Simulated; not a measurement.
Consider the substitution at a C–C bond: `BC(=O)CO` + `CB(O)S` → `CB(O)SCO` + `BC=O`.

Calculated with an electronic-structure code (gas phase, PBE0-D4/def2-TZVP geometries, no zero-point term in ΔE). CBS: MP2 limit from def2 TZ/QZ plus the TZ coupled-cluster correction, frozen cores. Functionals use def2-TZVPP. Each species was taken in one conformer, which may not be the lowest. Close contacts that the SMILES don't draw, and that count in the energies: O···B 1.73 Å in `BC(=O)CO`.

`BC(=O)CO`:

```xyz
10

B    -0.118    0.582   -1.061
C     0.680    0.765    0.318
O     1.504    1.479    0.814
C    -0.002   -0.450    0.975
O    -0.881   -0.694   -0.174
H    -0.977    1.364   -1.351
H     0.477    0.057   -1.966
H     0.662   -1.297    1.155
H    -0.615   -0.244    1.853
H    -0.731   -1.562   -0.561
```

`CB(O)S`:

Z-matrix (Å, degrees):
```
C
B 1 1.565
H 1 1.094 2 110.8
H 1 1.094 2 111.3 3 118.3
H 1 1.091 2 111.4 3 -120.6
O 2 1.359 1 119.2 3 118.3
S 2 1.829 1 122.6 3 -61.5
H 6 0.961 2 115.1 1 -179.8
H 7 1.341 2 96.8 1 -0.2
```

`CB(O)SCO`:

```xyz
13

C     1.251    0.885   -0.063
B    -0.210    1.007   -0.621
O    -0.576    2.189   -1.188
S    -1.449   -0.328   -0.592
C    -0.595   -1.688    0.272
O    -0.793   -1.703    1.650
H     1.315    0.407    0.918
H     1.713    1.871    0.007
H     1.865    0.282   -0.741
H    -1.472    2.205   -1.535
H    -1.027   -2.609   -0.118
H     0.462   -1.647   -0.004
H    -0.483   -0.870    2.016
```

`BC=O`:

Z-matrix (Å, degrees):
```
B
C 1 1.538
H 1 1.192 2 118.5
H 1 1.192 2 118.5 3 171.4
O 2 1.221 1 96.8 3 -85.7
H 2 1.104 1 141.2 3 94.3
```

```
          level  ΔE (kJ/mol)
            PBE         57.6
  HF/def2-TZVPP         60.8
CCSD/def2-TZVPP         64.4
 MP2/def2-QZVPP         57.2
```

(1) What does CCSD(T)/CBS give? (An estimate is asked.)

Largest T1 diagnostic among the species: 0.021, so the coupled-cluster value is less sure than usual.

## Answers

(1) The program gave: +57.4 kJ/mol. The listed levels differ from it by 0.2, 3.4, 7.0, -0.2 kJ/mol.

From PBE to PBE0 (25 % exact exchange), in def2-TZVPP and without D4, ΔE moves by +8.9 kJ/mol.

CCSD(T)/CBS has its own doubt, a few kJ/mol and more with outer-core shells, so smaller differences from it don't rank the levels.

Wall times of runs on species here (6 to 13 atoms): PBE0-D4/def2-TZVPP single point (4 runs), 1.1 to 6 s each on 2 threads, plus one NVIDIA H100 GPU for one of the runs; MP2/def2-QZVPP single point (4 runs), 5.5 to 35 s each on 2 threads, plus one NVIDIA H100 GPU for one of the runs; CCSD(T)/def2-TZVPP single point (4 runs), 8 s to 3.3 min each on 2 threads, plus one NVIDIA H100 GPU for one of the runs; PBE0-D4/def2-TZVP relaxation (4 runs), 17 to 55 s each on 2 threads, plus one NVIDIA H100 GPU for one of the runs; PBE0-D4/def2-TZVP vibrational analysis (3 runs), 29 s to 3.2 min each on 2 threads. They ran on AMD EPYC 7R13 or Arm Neoverse V1 (where recorded). Some hosts and some GPUs were shared, and the program was a development build.
